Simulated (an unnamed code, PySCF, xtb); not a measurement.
Pair of molecules: NH3 (SMILES N) (first 4 atoms) with CHF3 (SMILES FC(F)F); geometry from B3LYP-D3(BJ)/def2-TZVP, rigid monomers moved along the line of their centres of mass till N1···H9 is 4.07 Å.
(charge 0, multiplicity 1):
```xyz
9

N     -0.07332    -0.09998     0.02945
H      0.71955    -0.60630    -0.34933
H     -0.91135    -0.58100    -0.27843
H     -0.07790     0.81735    -0.40295
F      1.35805     0.58791     5.59577
C      0.13498     0.21057     5.17985
F     -0.75471     1.10738     5.64407
F     -0.14468    -0.97928     5.74322
H      0.09424     0.14684     4.09042
```

Interaction energies are E(AB) − E(A) − E(B) at the monomers' geometry in the complex; basis-set methods are counterpoise corrected. Rows marked so take none.

Frozen-core correlation. CBS(a, b) extrapolates the correlation energy as X⁻³ and adds the Hartree–Fock energy of set b. Rows in 6-31G* carry no dispersion term and start afresh at each structure (6-31G* with six Cartesian d functions).

The values were computed with the unnamed code (Gaussian basis) for Hartree–Fock, density functionals and correlated methods; PySCF for 6-31G* rows, the dispersion terms; xtb for the GFN methods.

| level | interaction energy (kJ/mol) |
|---|---|
| GFN1-xTB | -2.8 |
| B3LYP/6-31G* | -4.7 |
| PBE0/def2-TZVPPD | -5.1 |
| PBE0-D3(BJ)/def2-TZVPPD | -5.4 |
| M06-2X/6-31G* (no counterpoise) | ? |
| wB97X-V/def2-TZVPPD | -5.4 |
| wB97M-V/def2-TZVPPD | -5.3 |
| MP2/aug-cc-pVDZ | -5.3 |
| MP2/CBS(aug-cc-pVDZ, aug-cc-pVTZ) + ΔCCSD(T)/aug-cc-pVDZ | -5.3 |

Task: Some entries are withheld; supply them.

Result: 
- M06-2X/6-31G* (no counterpoise), interaction energy (kJ/mol): -5.9

The unnamed code is an electronic-structure program.
